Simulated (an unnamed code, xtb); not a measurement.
GFN2-xTB against PBE0-D3(BJ) for SiHF3, multiplicity 1. Each level is taken at its own relaxed geometries (xtb for GFN2-xTB; the unnamed code for the rest; where no basis is named, def2-TZVP; correlated levels with the program's default frozen cores; DFT functionals carry a dispersion term only where D3 is named).

The structure compared is the lowest at PBE0-D3(BJ) among those that both levels reach and that pass the checks made (modes over 15 cm⁻¹, clear bonding, no singlet with degenerate open orbitals and, where defined, T1 under 0.022 for singlets or 0.03 for open shells and <S²> within 0.1 of the pure value). Its geometry at PBE0-D3(BJ):

```xyz
5

Si    -0.0126    -0.0218     0.0320
H     -0.4633    -0.8025     1.1820
F     -0.4205    -0.7283    -1.3128
F      1.5520     0.1390     0.0493
F     -0.6557     1.4136     0.0493
```
Charge 0, spin multiplicity 1.

| quantity | GFN2-xTB | PBE0-D3(BJ) | MP2 | GFN2-xTB − PBE0-D3(BJ) |
|---|---|---|---|---|
| mean F–Si bond (Å) | 1.580 | 1.573 | 1.577 | +0.007 |
| mean Si–H bond (Å) | 1.428 | 1.461 | 1.454 | -0.034 |
| highest mode (cm⁻¹) | 2589 | 2362 | 2426 | +226 |
| harmonic zero-point energy (kcal/mol) | 10.42 | 11.30 | 11.49 | -0.88 |

The ab initio and DFT runs are restricted. MP2 started from a stationary point reached with PBE0-D3(BJ)/def2-TZVP. Only some starts were tried; other isomers or loose complexes may lie lower. Modes are matched by rank, not by symmetry. 

PBE0-D3(BJ) is itself an approximate functional, so these are differences between two approximations. Differences are taken before rounding.
Bonds are judged by distance (1.2 times the sum of covalent radii, 1.32 for bridging hydrogen, 1.5 where pieces are held stiffly; atoms across a flat four-ring of two O, N, S or halogen bridges, and doubly bridged s-block atoms, are not joined).
